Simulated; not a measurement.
**Abstraction of H: C3H4 + C2H7BN → C3H3 + C2H8BN**

Gas-phase species: C3H4 (allene) `C=C=C`, singlet; C2H7BN `B[N]CC`, doublet; C3H3 `[CH]=C=C`, doublet; C2H8BN `BNCC`, singlet. A radical takes H: the energy is the difference in strength between the C–H bond broken and the N–H bond made.

Shapes, held fixed at every level: PBE0-D4/def2-TZVP. Flexible molecules stand in one conformer, not always the lowest. Programs: an electronic-structure code. The zero-point and thermal change to 298 K, harmonic and unscaled (PBE0-D4/def2-TZVP), is +4.9 kJ/mol.

```json
{"level": "HF/def2-SVP", "kind": "Hartree–Fock", "ΔH(298 K) (kJ/mol)": "-75.4", "core time (sum over the molecules)": "–"}
{"level": "SPW92/def2-TZVPP", "kind": "LDA", "ΔH(298 K) (kJ/mol)": "-37.1", "core time (sum over the molecules)": "11 s"}
{"level": "PBE-D4/def2-TZVPP", "kind": "GGA", "ΔH(298 K) (kJ/mol)": "-38.6", "core time (sum over the molecules)": "22 s"}
{"level": "r2SCAN-D4/def2-TZVPP", "kind": "meta-GGA", "ΔH(298 K) (kJ/mol)": "-49.0", "core time (sum over the molecules)": "41 s"}
{"level": "BHLYP-D4/def2-TZVPP", "kind": "global hybrid", "ΔH(298 K) (kJ/mol)": "-60.2", "core time (sum over the molecules)": "30 s"}
{"level": "PBE0-D4/def2-TZVPP", "kind": "global hybrid", "ΔH(298 K) (kJ/mol)": "-51.8", "core time (sum over the molecules)": "24 s"}
{"level": "wB97X-V/def2-TZVPP", "kind": "range-separated hybrid", "ΔH(298 K) (kJ/mol)": "-58.3", "core time (sum over the molecules)": "70 s"}
{"level": "B2PLYP/def2-TZVPP", "kind": "double hybrid", "ΔH(298 K) (kJ/mol)": "-62.0", "core time (sum over the molecules)": "47 s"}
```

B2PLYP/def2-TZVPP gives ΔH(298 K) = -62.0 kJ/mol; the levels span -75.4 to -37.1. The median of the levels is -55.1. No measured value is set beside it here. Spin contamination: C2H7BN (⟨S²⟩ up to 0.78), C3H3 (⟨S²⟩ up to 0.96). Open shells run unrestricted. Core time is wall time times threads, on shared x86 and Arm servers, and rough.

Cost: 36 timed runs behind this (inputs of 6 to 12 atoms) took 0.4 s to 2.9 min of wall time each (median 2.3 s), on 2 to 4 threads of various Arm Neoverse and Intel Xeon processors (where recorded). Among them: PBE-D4/def2-TZVPP single point (4 runs), 0.75 to 3.3 s each; BHLYP-D4/def2-TZVPP single point (4 runs), 0.81 to 3.3 s each; r2SCAN-D4/def2-TZVPP single point (4 runs), 1.5 to 6.5 s each; PBE0-D4/def2-TZVP vibrational analysis (4 runs), 18 s to 2.9 min each. Each time covers all that its run computed. Some hosts were shared, and the program was a development build.
